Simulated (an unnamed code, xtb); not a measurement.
Final energies of Al2H2O2, multiplicity 1 in kcal/mol relative to the start "[O]1[AlH][O][AlH]1", each level at its own relaxed geometry (xtb for GFN2-xTB, else the unnamed code in def2-TZVP; correlated levels with the program's default frozen cores; the unnamed code runs restricted). A star marks a level that ends at another structure (bonds, symmetry or shape) than MP2. These are local relaxations, not a global search.

Each isomer stands in the conformation that its start led to.

MP2 started from a stationary point reached with PBE0/def2-TZVP, and so inherits that basin.

The structure taken as zero, at frozen-core MP2/def2-TZVP:

```xyz
6

Al    -1.1502     0.3522     0.0019
O     -0.0038    -0.0055    -1.2707
Al     1.1502    -0.3521    -0.0020
O      0.0039     0.0059     1.2706
H     -2.6420     0.8086     0.0045
H      2.6419    -0.8090    -0.0045
```
Charge 0, spin multiplicity 1.

```
start                 ends at MP2 as  GFN2-xTB   PBE  PBE0         MP2
------------------  ----------------  --------  ----  ----  ----------
[OH][AlH][O][Al]     same bonds (Cs)     -0.9*   6.0   5.8  (withheld)
[O]1[AlH][O][AlH]1  same bonds (D2h)       0.0   0.0   0.0         0.0
[O]=[Al][AlH][OH]    same bonds (Cs)     40.8*  69.4  76.5  (withheld)
[O]=[Al][O][AlH2]   same bonds (C2v)       6.5  49.3  54.1  (withheld)
```

Problem. Estimate the withheld MP2 energies.

Solution. 
- [OH][AlH][O][Al], MP2: 9.2
- [O]=[Al][AlH][OH], MP2: 79.4
- [O]=[Al][O][AlH2], MP2: 49.5

* [OH][AlH][O][Al], GFN2-xTB: same bonds (Cs); against MP2: Al–H 1.51 against 1.57 Å; Al–O 1.64/1.67/1.70 against 1.70/1.71 Å; sorted bond angles differing by up to 57°.
* [O]=[Al][AlH][OH], GFN2-xTB: same bonds (Cs); against MP2: Al–O 1.57/1.64 against 1.62/1.70 Å; sorted bond angles differing by up to 52°.
